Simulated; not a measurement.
A geometry optimisation was started from the structure below. GaH4, start shape: trigonal monopyramidal.

```xyz
5

Ga     0.0000     0.0000    -0.3198
H      0.0000     0.0000     1.2793
H      1.5991     0.0000    -0.3198
H     -0.7995     1.3849    -0.3198
H     -0.7995    -1.3849    -0.3198
```
Charge 0, spin multiplicity 2.

Question: What does the optimisation end at, by frozen-core CCSD(T)/def2-TZVP, unrestricted as run?

Answer: After 7 energy evaluations the energy has fallen by 8.40 kcal/mol and it ends as a unit of GaH3 + H held by a long Ga1···H2 bond of 2.22 Å, SMILES [GaH3].[H]. Against the intended bonding: No longer counted as bonds: Ga1–H2 (1.60 → 2.22 Å). The end point (C3v): minimum.

Final geometry:
```xyz
5

Ga     0.0000     0.0000    -0.4242
H      0.0000     0.0000     1.7928
H      1.5680     0.0000    -0.4562
H     -0.7839     1.3579    -0.4562
H     -0.7839    -1.3579    -0.4562
```

Another start of this set ends 23.2 kcal/mol lower at this level (GaH2 + H2, closest contact Ga···H 2.43 Å; Cs). At the end point <S²> of the reference = 0.75. Which piece holds the spin is not read from the run. Bonds are judged by distance (1.2 times the sum of covalent radii, 1.32 for bridging hydrogen, 1.5 where pieces are held stiffly; atoms across a flat four-ring of two O, N, S or halogen bridges, and doubly bridged s-block atoms, are not joined).
